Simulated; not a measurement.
Kinetic energies: the exact non-interacting value of the Kohn-Sham orbitals and orbital-free approximations, in hartree. Species: Rb4+ [Ar] 3d10 4s2 4p3; Bh [Rn] 5f14 6d5 7s2; K+ [Ar]; Cs [Xe] 6s1. Method: non-relativistic Kohn-Sham, exchange-only LDA, spin-polarised, spherical densities, point nucleus; computed with a radial shooting solver on a logarithmic mesh with Libxc functionals. Every spin shell is full or empty, so the densities are truly spherical. Functionals are evaluated on that one density, not self-consistently.

functional	Rb4+	Bh	K+	Cs
exact	2928.66	36715.9	596.563	7545.28
Thomas-Fermi	2757.7	35177	554.81	7155.0
von Weizsacker	1347.2	11775	342.68	3036.8
TF + vW	4105.0	46953	897.48	10192
TF + vW/9	2907.4	36486	592.88	7492.5
TF + vW/5	3027.2	37533	623.34	7762.4
LC94	2929.6	36731	597.22	7548.3
APBEK	2931.8	36736	597.93	7551.9
revAPBEK	2938.0	36779	599.84	7564.6
Perdew 92	2907.7	36488	592.96	7493.1
Thakkar	2914.2	36404	595.57	7497.6
Pearson	2897.5	36441	588.11	7476.2
LKT	3561.2	41953	766.20	8937.1
Ernzerhof	2917.4	36551	596.14	7512.2

Run times: 4 timed runs behind this took 0.18 to 0.5 s of wall time each, on one thread (processor not recorded).
